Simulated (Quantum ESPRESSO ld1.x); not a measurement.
Problem. All-electron atom: Fm46+ in [Kr] 4d10 4f8. All-electron calculation, Dirac Kohn-Sham, PBEsol, spin-unpolarised, spherical densities, point nucleus; open shells are shared between the two j in proportion to 2j + 1. Program: ld1.x of Quantum ESPRESSO 7.5. Some entries of the table are withheld. Estimate them.

orbital,occ.,eigenvalue (eV),r(max) (bohr)
1s1/2,2,-144504,0.0069
2s1/2,2,-29460.8,0.042
2p1/2,2,-28535.3,(1)
2p3/2,4,-22677.3,(2)
3s1/2,2,-9043.92,0.120
3p1/2,2,-8629.45,(3)
3p3/2,4,-7237.77,(4)
3d3/2,4,-6615.34,0.100
3d5/2,6,-6347.59,0.104
4s1/2,2,-3690.32,(5)
4p1/2,2,-3500.62,0.257
4p3/2,4,-3088.22,0.292
4d3/2,4,(6),(7)
4d5/2,6,(8),(9)
4f5/2,3.42857,(10),0.234
4f7/2,4.57143,(11),0.236

Solution. 
(1) 2p1/2 r(max) (bohr): 0.030
(2) 2p3/2 r(max) (bohr): 0.040
(3) 3p1/2 r(max) (bohr): 0.111
(4) 3p3/2 r(max) (bohr): 0.130
(5) 4s1/2 r(max) (bohr): 0.264
(6) 4d3/2 eigenvalue (eV): -2799.42
(7) 4d3/2 r(max) (bohr): 0.277
(8) 4d5/2 eigenvalue (eV): -2722.60
(9) 4d5/2 r(max) (bohr): 0.286
(10) 4f5/2 eigenvalue (eV): -2357.24
(11) 4f7/2 eigenvalue (eV): -2334.14

Time and hardware: the calculation behind this needed 0.73 s of wall time on one thread (processor not recorded).
